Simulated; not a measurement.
Values are calculated unless marked as measured or tabulated.
Question: Rf3+, configuration [Rn] 5f14 7s1. Level of theory: non-relativistic Kohn-Sham, exchange-only LDA, spin-polarised, spherical densities, point nucleus; open shells are filled with parallel spins first (spin-orbit coupling, left out, can overturn this in heavy ions); relativity is left out, which matters for an element this heavy (a radial shooting solver on a logarithmic mesh with Libxc functionals). Some entries of the table are withheld. Estimate them.

| orbital | occ. | eigenvalue (eV) | <1/r> (bohr^-1) |
|---|---|---|---|
| 1s up | 1 | -129541.9 | 103.4 |
| 1s down | 1 | -129541.9 | 103.4 |
| 2s up | 1 | -23053.28 | 24.65 |
| 2s down | 1 | -23053.28 | 24.65 |
| 2p up | 3 | -22402.29 | 24.71 |
| 2p down | 3 | -22402.29 | 24.71 |
| 3s up | 1 | -6062.382 | 9.813 |
| 3s down | 1 | -6062.377 | 9.813 |
| 3p up | 3 | -5733.897 | 9.788 |
| 3p down | 3 | -5733.892 | 9.788 |
| 3d up | 5 | -5117.992 | 9.756 |
| 3d down | 5 | -5117.987 | 9.756 |
| 4s up | 1 | -1644.164 | 4.552 |
| 4s down | 1 | -1644.155 | 4.552 |
| 4p up | 3 | -1485.738 | 4.485 |
| 4p down | 3 | -1485.728 | 4.486 |
| 4d up | 5 | -1187.942 | 4.355 |
| 4d down | 5 | -1187.933 | 4.355 |
| 4f up | 7 | -769.6827 | 4.161 |
| 4f down | 7 | -769.6747 | 4.161 |
| 5s up | 1 | -385.9256 | 2.197 |
| 5s down | 1 | -385.9087 | 2.197 |
| 5p up | 3 | -319.6795 | 2.110 |
| 5p down | 3 | -319.6611 | 2.110 |
| 5d up | 5 | -200.8897 | 1.917 |
| 5d down | 5 | -200.8668 | 1.917 |
| 6s up | 1 | -75.3559 | 0.9283 |
| 6s down | 1 | -75.2294 | 0.9301 |
| 5f up | 7 | -56.5231 | 1.487 |
| 5f down | 7 | -56.4785 | 1.487 |
| 6p up | 3 | (1) | 0.8308 |
| 6p down | 3 | (2) | 0.8350 |
| 7s up | 1 | -23.6770 | 0.3942 |
| 7s down | 0 | -21.6710 | 0.4022 |

Answer: 
(1) 6p up eigenvalue (eV): -56.2655
(2) 6p down eigenvalue (eV): -56.0520

The run behind this took 0.49 s (wall time) on one thread (processor not recorded).
